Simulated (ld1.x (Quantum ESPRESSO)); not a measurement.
Values are calculated unless marked as measured or tabulated.
Hardness and transferability of assorted potentials

Generated with ld1.x 7.5 (TM, RRKJ, ultrasoft, PAW), atompaw 4.2 or ONCVPSP 4.0.1. The cutoff is in Ry: for ld1.x and atompaw files where the sum of valence levels is converged to 10 mRy in a Bessel basis, for ONCV files where the hardest occupied wave has 1 mHa per electron of residual kinetic energy. The error is the largest all-electron minus pseudo excitation energy over each file’s own four to seven test configurations (ionisations up to +4, promotions, holes and added fractions of an electron), all of which were solved. The labels leave out finer settings (local radius, basis sizes, second energies), which also bear on the numbers. Spin-polarised tests are not counted. The rows are a selection from randomly drawn settings: files with unsolved tests, undetermined cutoffs or missed reference levels are left out.

A true bound ghost makes a file unfit for plane-wave use even where its test errors are small: the radial tests pick states by their node count and pass the ghost by.

| element | potential | cutoff (Ry) | largest error (meV) | bound ghosts |
| --- | --- | --- | --- | --- |
| Be | TM, BLYP, scalar-relativistic, rc 1.75/4.20 (sp), local smoothed, core correction yes, reference 2s2 2p0 | 10 | -177 | none |
| Si | RRKJ, PBEsol, fully relativistic, rc 1.60/1.60/1.55 (spd), local smoothed, core correction yes, reference 3s2 3p2 | 18 | +144 | none |
| Fe | TM, LDA (PZ), scalar-relativistic, rc 2.35/1.20/0.90 (spd), local p, core correction yes, reference 3p6 3d6 4s1 4p0 | 230 | +45 | s |
| Kr | TM semilocal, PW91, scalar-relativistic, rc 1.40/1.65 (sp), local p, core correction yes, reference 4s2 4p6 | 50 | -4.3 | none |
| I | TM, LDA (PZ), non-relativistic, rc 1.65/1.80 (sp), local p, core correction yes, reference 5s2 5p4.5 | 35 | -188 | s |
| Ba | TM, LDA (PZ), scalar-relativistic, rc 3.90/3.75/2.90 (spd), local smoothed, core correction yes, reference 5d0 6s1.75 6p0.25 | 6 | -51 | p |
| Yb | RRKJ, PBE, scalar-relativistic, rc 3.10/3.35/3.10 (spd), local s, core correction yes, reference 5d1 6s1.5 6p0.5 | 12 | -43 | none |
| At | TM, PBE, scalar-relativistic, rc 1.75/2.00 (sp), local s, core correction yes, reference 6s2 6p5 | 35 | -299 | none |

(1) Fill in the row for Be: ultrasoft, PBE, scalar-relativistic, rc 1.50/4.65 (sp), local smoothed, core correction yes, reference 2s2 2p0.

Answers

(1) cutoff 10 Ry, largest error +102 meV, bound ghosts: none.

Cost: 9 timed runs behind this needed 0.76 to 3.4 s of wall time each (median 1.7 s), on one thread (processor not recorded).
